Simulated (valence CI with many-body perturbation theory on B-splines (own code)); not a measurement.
Values are calculated unless marked as measured or tabulated.
## Level structure of Es XVIII

Level of theory: configuration interaction combined with many-body perturbation theory (CI+MBPT): four valence electrons over a frozen Dirac-Fock core [Xe] 4f14 5d10, a basis of 7 s, 7 p, 7 d, 7 f, 4 g, 2 h functions for each j, with the one-electron correlation potential Σ1 (screened to all orders), the two-electron term Σ2, the three-electron term Σ3, Breit, model QED; selected single and double excitations, second order for the rest, scaled by the run's own slope (own B-spline code, finite nucleus).

No measured spectrum was set against this ion. As an estimate, terms of the open shell hold to a few per cent of their energy, and close levels can change places; configurations with another count of f electrons can be misplaced by thousands of cm⁻¹.

Levels 91 to 135 of 236, with energies above the lowest level, (5f5/2^2 6s^2) J=4. "Leading %" is the weight of the configuration and term that name the level; weights of strongly mixed levels are sums over their largest components and can fall short. In the jj column 3d3/2^4 stands for four electrons in 3d with j = 3/2.

```tsv
No.	Configuration	Term	J	E (cm⁻¹)	Leading %	Leading jj	Second component
91	5f.6s2.6p	3D	1	271870	98	5f5/2 6s^2 6p3/2 (98 %)	
92	5f2.6s.6p	3G°	3	272670	30	5f5/2 5f7/2 6s 6p1/2 (65 %)	9 % 5f2.6s.6p 5D°
93	5f3.6s	3D°	1	273160	41	5f5/2 5f7/2^2 6s (41 %)	19 % 5f3.6s 3S°
94	5f3.6s	3P°	0	274070	50	5f5/2 5f7/2^2 6s (80 %)	32 % 5f3.6s 5D°
95	5f3.6s	3F°	3	274770	53	5f5/2 5f7/2^2 6s (72 %)	16 % 5f3.6s 3G°
96	5f2.6s.6p	3H°	4	275200	26	5f5/2 5f7/2 6s 6p1/2 (54 %)	16 % 5f3.6s 3H°
97	5f3.6s	3D°	2	275200	20	5f5/2 5f7/2^2 6s (44 %)	11 % 5f3.6s 1D°
98	5f3.6s	3H°	5	276010	27	5f5/2 5f7/2^2 6s (36 %)	22 % 5f3.6s 3G°
99	5f3.6s	5D°	3	276300	20	5f5/2 6s 6p1/2^2 (39 %)	9 % 5f.6s.6p2 3F°
100	5f2.6s.6p	3F°	4	278200	19	5f7/2^2 6s 6p1/2 (62 %)	16 % 5f2.6s.6p 5D°
101	5f2.6s.6p	3K°	6	278360	27	5f5/2 5f7/2 6s 6p1/2 (59 %)	12 % 5f2.6s.6p 5G°
102	5f.6s.6p2	5G°	2	279290	14	5f5/2 5f7/2 6s 6p1/2 (41 %)	9 % 5f.6s.6p2 3F°
103	5f3.6s	5D°	1	279600	17	5f5/2 5f7/2^2 6s (61 %)	16 % 5f3.6s 3P°
104	5f3.6s	3I°	7	280140	50	5f5/2 5f7/2^2 6s (66 %)	12 % 5f3.6s 3K°
105	5f3.6s	3L°	9	281310	100	5f5/2 5f7/2^2 6s (100 %)	
106	5f3.6s	3H°	4	281880	35	5f5/2 5f7/2^2 6s (86 %)	33 % 5f3.6s 3G°
107	5f3.6s	3D°	2	282140	37	5f5/2 5f7/2^2 6s (83 %)	25 % 5f3.6s 5D°
108	5f3.6s	3D°	3	282150	13	5f5/2 5f7/2 6s 6p1/2 (41 %)	12 % 5f3.6s 5D°
109	5f3.6s	1I°	6	282830	44	5f5/2 5f7/2^2 6s (56 %)	12 % 5f2.6s.6p 3K°
110	5f3.6s	3L°	8	282890	54	5f5/2 5f7/2^2 6s (56 %)	39 % 5f3.6s 3K°
111	5f3.6s	3H°	5	283760	24	5f5/2 5f7/2^2 6s (34 %)	24 % 5f3.6s 3G°
112	5f.6s2.6p	3D	3	284170	46	5f7/2 6s^2 6p3/2 (98 %)	34 % 5f.6s2.6p 1F
113	5f3.6s	1H°	5	284390	29	5f5/2 5f7/2^2 6s (59 %)	25 % 5f3.6s 3G°
114	5f.6s2.6p	3G	5	286090	99	5f7/2 6s^2 6p3/2 (99 %)	
115	5f.6s2.6p	1G	4	287150	51	5f7/2 6s^2 6p3/2 (85 %)	47 % 5f.6s2.6p 3F
116	5f2.6s.6p	3D°	1	287730	32	5f5/2 5f7/2 6s 6p1/2 (37 %)	27 % 5f3.6s 3D°
117	5f3.6s	3D°	3	287990	26	5f5/2^2 5f7/2 6s (27 %)	7 % 5f2.6s.6p 5D°
118	5f2.6s.6p	3F°	2	288290	22	5f5/2 5f7/2 6s 6p1/2 (46 %)	20 % 5f3.6s 3D°
119	5f3.6s	3G°	5	289860	30	5f5/2 5f7/2 6s 6p1/2 (49 %)	18 % 5f2.6s.6p 3G°
120	5f2.6s.6p	3H°	6	290480	28	5f5/2 5f7/2 6s 6p1/2 (42 %)	27 % 5f3.6s 3I°
121	5f3.6s	3D°	1	290990	35	5f5/2 5f7/2^2 6s (42 %)	15 % 5f2.6s.6p 3D°
122	5f2.6s.6p	3P°	0	291440	49	5f5/2 5f7/2 6s 6p1/2 (90 %)	35 % 5f2.6s.6p 1S°
123	5f3.6s	3F°	2	291880	32	5f5/2 5f7/2^2 6s (44 %)	18 % 5f3.6s 3D°
124	6s2.6p2	3P	1	292060	99	6s^2 6p1/2 6p3/2 (99 %)	
125	5f.6s2.6p	3D	2	292090	32	5f7/2 6s^2 6p3/2 (58 %)	28 % 5f.6s2.6p 1D
126	5f3.6s	3F°	3	292110	41	5f5/2 5f7/2^2 6s (55 %)	15 % 5f3.6s 3D°
127	5f3.6s	1K°	7	292520	45	5f7/2^3 6s (81 %)	25 % 5f3.6s 3I°
128	5f3.6s	1L°	8	292740	86	5f5/2 5f7/2^2 6s (80 %)	10 % 5f3.6s 3K°
129	5f3.6s	3G°	4	292800	26	5f7/2^3 6s (33 %)	23 % 5f3.6s 3F°
130	5f2.6s.6p	3P°	2	294490	13	5f7/2^2 6s 6p1/2 (42 %)	10 % 5f3.6s 3F°
131	5f3.6s	3G°	4	295170	18	5f7/2 6s 6p1/2^2 (40 %)	12 % 5f.6s.6p2 3F°
132	5f3.6s	3G°	5	296560	22	5f7/2^2 6s 6p1/2 (48 %)	15 % 5f3.6s 1H°
133	5f2.6s.6p	5D°	2	296660	26	5f5/2 5f7/2 6s 6p1/2 (48 %)	10 % 5f3.6s 3P°
134	5f3.6s	3G°	3	297200	29	5f7/2^2 6s 6p1/2 (45 %)	20 % 5f2.6s.6p 3D°
135	5f3.6s	3H°	6	298950	51	5f7/2^3 6s (58 %)	23 % 5f3.6s 1I°
```

Where two levels of one J and parity lie close, their mixing, g and order are uncertain.

The run behind this took 5.1 min of wall time on one thread of Intel Xeon at 2.3 GHz. The host was shared with other jobs, which can slow a run.
